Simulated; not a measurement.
`[CH3][Zn-]1[O]C=CC=[O+]1`. Charge 0, multiplicity 1. All single points use the PBE0-D4/def2-TZVP geometry.

```xyz
13

C    -0.838    2.788   -0.454
Zn   -0.283    0.949   -0.154
O    -1.245   -0.771   -0.143
C    -0.702   -1.887    0.075
C     0.642   -2.134    0.346
C     1.612   -1.138    0.414
O     1.449    0.101    0.251
H    -1.628    2.838   -1.206
H     0.002    3.399   -0.791
H    -1.225    3.224    0.470
H    -1.373   -2.757    0.047
H     0.949   -3.157    0.512
H     2.640   -1.458    0.634
```

What is the dipole moment at B3LYP/def2-TZVPP? (Estimate.)

Computed: 2.30 D, with components (0.65, -2.17, 0.36) D in this frame, pointing from negative to positive charge.

And with PBE, r2SCAN, ωB97M-V? (Best estimate.)

The program gave: PBE 2.01 D, r2SCAN 2.17 D, ωB97M-V 2.41 D.

Give the Mulliken charges with B3LYP, r2SCAN, PBE in def2-TZVPP. (Estimate.)

Computed: 
```csv
atom,B3LYP,r2SCAN,PBE
C1,-0.47,-0.39,-0.45
Zn2,0.52,0.49,0.41
O3,-0.41,-0.44,-0.34
C4,0.21,0.30,0.19
C5,-0.23,-0.25,-0.20
C6,0.21,0.30,0.19
O7,-0.41,-0.44,-0.34
H8,0.09,0.07,0.10
H9,0.09,0.07,0.10
H10,0.09,0.07,0.10
H11,0.10,0.07,0.08
H12,0.11,0.08,0.10
H13,0.10,0.07,0.08
```

B3LYP here is the variant with VWN-RPA as its local correlation; programs differ in this.

Wall-clock times of runs on this molecule (13 atoms): PBE0-D4/def2-TZVPP single point, 4.5 s; B97M-V/def2-TZVPP single point, 12 s; wB97M-V/def2-TZVPP single point, 15 s; PBE0-D4/def2-TZVP relaxation, 32 s; PBE0-D4/def2-TZVP vibrational analysis, 4.5 min. They ran on 8 threads of Arm Neoverse V1. The hosts were shared, so the times are rough. The program was a development build.
